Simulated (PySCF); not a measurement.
Bonds: Ag1-N2, Ag1-Si13, N2-C3, N2-C7, C3-C4, C4-C5, C5-C6, C6-C7. C3 carries H8; C4 carries H9; C5 carries H10; C6 carries H11; C7 carries H12; Si13 carries H14, H15, H16.

Geometry: PBE0-D3(BJ)/def2-SVP; GIAO shifts from PySCF, gas phase, scalar relativity only through the core potential, averaged over equivalent atoms.

At B3LYP/pcSseg-1 (def2-TZVP on Ag) (206 basis functions, 37 s wall time on 1 thread of an Arm Neoverse V1, shared host):
```tsv
atoms	δ (ppm)
N2	313.2
C3/C7	157.0
C5	145.3
C4/C6	131.2
H8/H12	8.55
H10	7.85
H9/H11	7.42
H14/H15/H16	3.00
Si13	-127.3
```

Chemical shifts δ = σref − σ; ¹⁵N (σ = 263.54 ppm) vs NH3; TMS for ¹³C (σ = 179.24 ppm) and ¹H (σ = 31.38 ppm) and ²⁹Si (σ = 337.86 ppm), all at this level.

Q: What do these become at PBE0/pcSseg-1 (def2-TZVP on Ag)?

A: 
```csv
atoms,δ at PBE0/pcSseg-1 (def2-TZVP on Ag),change
N2,306.8,-6.4
C3/C7,156.6,-0.4
C5,145.1,-0.2
C4/C6,130.7,-0.5
H8/H12,8.66,+0.11
H10,8.00,+0.15
H9/H11,7.56,+0.14
H14/H15/H16,3.00,+0.00
Si13,-130.8,-3.5
```

Referencing at the same level of theory: ¹⁵N (σref 265.67) vs NH3; ¹³C (σref 184.41) and ¹H (σref 31.27) and ²⁹Si (σref 351.99) against TMS.

The largest change is at N2 (nitrogen bonded to 2 C, Ag). Cost: 206 basis functions, 53 s wall time on 1 thread of an Arm Neoverse V1, shared host. The order of the carbon signals is the same at both levels.

Ag is described by an effective core potential, so it has no shielding of its own here; spin–orbit effects on the atoms bonded to it, which can be large, are absent, and the values of these neighbours are rough. Experimental scales use liquid or dissolved standards, which lie at an offset from isolated NH3 (liquid NH3: subtract about 20 ppm). Unscaled 15N shifts of sp2 nitrogen come out 20 to 40 ppm too high even then.
